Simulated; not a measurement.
Hg, configuration [Kr] 4d10 4f14 5s2 5p5.5 5d10 6s2 6p0.5 (fractional occupations, a model configuration). Method: scalar-relativistic Kohn-Sham, PBEsol, spin-polarised, spherical densities, finite nucleus; open shells are filled with parallel spins first (spin-orbit coupling, left out, can overturn this in heavy ions); Fermi nuclear charge, rms radius 5.4648 fm; computed with a radial shooting solver on a logarithmic mesh with Libxc functionals.

Unscreened Slater integrals over Kohn-Sham orbitals (eV). They are taken over the spin-up orbitals.

\begin{tabular}{lr}
integral & value \\ \hline
F0(6p,6p) & 6.0162 \\
F2(6p,6p) & 3.0575 \\
F0(6p,6s) & 7.1716 \\
G1(6p,6s) & 3.8465 \\
F0(6p,5d) & 7.8112 \\
F2(6p,5d) & 2.0081 \\
G1(6p,5d) & 0.87654 \\
G3(6p,5d) & 0.66979 \\
F0(6p,5p) & 7.9864 \\
F2(6p,5p) & 1.3187 \\
G0(6p,5p) & 0.19335 \\
G2(6p,5p) & 0.25580 \\
F0(6s,6s) & 9.4764 \\
F0(6s,5d) & 11.374 \\
G2(6s,5d) & 2.5488 \\
F0(6s,5p) & 11.931 \\
G1(6s,5p) & 0.79379 \\
F0(5d,5d) & 16.974 \\
F2(5d,5d) & 8.7025 \\
F4(5d,5d) & 5.7409 \\
F0(5d,5p) & 19.498 \\
F2(5d,5p) & 9.5709 \\
G1(5d,5p) & 11.498 \\
G3(5d,5p) & 7.1125 \\
F0(5p,5p) & 23.666 \\
F2(5p,5p) & 12.747 \\
\end{tabular}

Derived for the open shells (J is the average intra-shell exchange parameter used in DFT+U). 5p: J = F2/5 = 2.549 eV. 6p: J = F2/5 = 0.6115 eV.

Time and hardware: the calculation behind this took 0.36 s (wall time) on one thread (processor not recorded).
